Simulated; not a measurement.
A set of 12 reactions (group exchange), with CCSD(T)/CBS values in kJ/mol:

| reaction | ΔE |
| --- | --- |
| `[AlH2][O][SiH2]Br` + `CCl` → `[AlH2][O][SiH3]` + `ClCBr` | 176.6 |
| `CC(=O)O[SiH3]` + `C=C=C(C)F` → `CC(F)=C=C[SiH3]` + `CC(=O)O` | 73.6 |
| `[AlH2][S][AlH2]` + `CC[TeH]` → `[AlH2][CH2]C[TeH]` + `[AlH2][SH]` | 136.2 |
| `[NH2][InH][NH2]` + `CCCCNC(C)C` → `C[CH](C)[In]([NH2])[NH2]` + `CCCCN` | -27.3 |
| `CB1C=C1CF` + `BF` → `FBCF` + `CB1C=C1` | -13.5 |
| `IB1BC1` + `F/C=C(/F)I` → `FB1BC1` + `F/C(I)=C\I` | -110.6 |
| `N[SiH2][Si](N)(O)O` + `C=C` → `C=C[Si](N)(O)O` + `N[SiH3]` | -20.3 |
| `CCCC(=O)O` + GeH₄ → `O=C(O)[CH2][GeH3]` + `CC` | -29.6 |
| `[SiH3]BO[SiH3]` + `[F][ZnH]` → `[F][Zn][BH][SiH3]` + `O[SiH3]` | 136.0 |
| `C#C[SiH]([SiH3])Cl` + `C#C[SiH](C#C)C#C` → `C#C[Si](C#C)(C#C)C#C` + `[SiH3][SiH2]Cl` | 2.0 |
| `[OH][SnH2][CH2][SiH3]` + `CNC(N)O` → `CNC(N)[SiH3]` + `O[CH2][SnH2][OH]` | 110.8 |
| `C[Se][GaH][F]` + `CC(=O)C#N` → `N#[C][GaH][F]` + `C[Se]C(C)=O` | 47.6 |

Gas-phase electronic energies from the program, PBE0-D4/def2-TZVP geometries. CBS: MP2 limit from def2 TZ/QZ plus the TZ coupled-cluster correction, frozen cores. This one scheme is used for every species. Double bonds are as drawn, so ΔE can hold a change between cis and trans. Functionals use def2-TZVPP. B3LYP here is the variant with VWN-RPA as its local correlation; programs differ in this. Elements past krypton have def2 core potentials. For Br, Ga, Ge, I, In, Se, Sn, Te outer-core shells are correlated without core-valence functions, which leaves a few kJ/mol of doubt a bond. Scalar relativity is left out up to krypton. One conformer a species, not always the lowest. Close contacts that the SMILES don't draw, and that count in the energies: H···B 1.43 Å in `IB1BC1`.

(1) Give the mean, mean absolute and largest difference (level minus CCSD(T)/CBS, kJ/mol) for: PBE-D4, r2SCAN-D4, PBE0-D4, B3LYP-D4, ωB97X-V, ωB97M-V, B2PLYP, PBE0, SCS-MP2/def2-TZVPP, CCSD/def2-TZVPP, MP2/def2-QZVPP, HF/CBS(def2), MP2/CBS(def2), CCSD/CBS(def2). (Estimate.)

The largest T1 diagnostic in the set is 0.018, for `[F][ZnH]` (customary mark 0.02).

CCSD(T)/CBS is a level of theory with its own doubt, and the functionals carry their triple-zeta basis error, so these figures describe this set and don't rank the functionals.

Results:

(1) The program gave:
| level | mean | mean absolute | largest |
| --- | --- | --- | --- |
| PBE-D4 | -1.2 | 6.7 | -14.2 |
| r2SCAN-D4 | 1.1 | 2.3 | 10.9 |
| PBE0-D4 | 1.7 | 4.8 | 11.4 |
| B3LYP-D4 | 0.1 | 4.1 | -10.9 |
| ωB97X-V | 2.4 | 4.0 | 16.0 |
| ωB97M-V | 1.1 | 3.4 | 13.2 |
| B2PLYP | -0.1 | 2.4 | 6.9 |
| PBE0 | 1.3 | 5.1 | 12.3 |
| SCS-MP2/def2-TZVPP | -0.3 | 3.5 | 8.6 |
| CCSD/def2-TZVPP | 1.0 | 2.8 | 7.5 |
| MP2/def2-QZVPP | -0.9 | 3.3 | -6.5 |
| HF/CBS(def2) | 6.6 | 8.6 | 19.0 |
| MP2/CBS(def2) | -0.9 | 3.3 | -7.5 |
| CCSD/CBS(def2) | 0.7 | 1.1 | 2.6 |

Wall times of runs on species here (3 to 25 atoms): PBE-D4/def2-TZVPP single point (48 runs), 0.4 to 24 s each on 2 to 4 threads, plus one NVIDIA H100 GPU for 6 of the runs; wB97X-V/def2-TZVPP single point (48 runs), 0.95 to 18 s each on 2 to 4 threads, plus one NVIDIA H100 GPU for 6 of the runs; MP2/def2-QZVPP single point (38 runs), 4.2 to 41 s each on 2 to 4 threads, plus one NVIDIA H100 GPU for 7 of the runs; PBE0-D4/def2-TZVP vibrational analysis (32 runs), 2.1 s to 4.4 min each on 2 to 4 threads, plus one NVIDIA H100 GPU for 2 of the runs. They ran on various AMD EPYC, Arm Neoverse and Intel Xeon processors (where recorded). Some hosts and some GPUs were shared, so the times are rough. The program was a development build.
